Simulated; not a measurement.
Harmonic frequencies (cm⁻¹) at PBE0-D4/def2-TZVP from the program: 49, 118, 118, 169, 169, 205, 333, 333, 650, 681, 698, 698, 1103, 1103, 1384, 1443, 1470, 1470, 3024, 3097, 3097.

Q: Which molecule is it?
A. `[NH]=[Nb]([OH])([OH])[OH]`
B. `[CH3][Nb](=[O])([OH])[OH]`
C. `C[N]=[Nb]([F])([F])[F]`
D. `[NH2][Nb]([NH2])(=[O])[F]`

A: C.

Wall-clock times of runs on species here: PBE0-D4/def2-TZVP vibrational analysis (4 runs), 63 s to 5.6 min each. They ran on 4 threads of various Arm Neoverse and Intel Xeon processors. Shared hosts; development build.
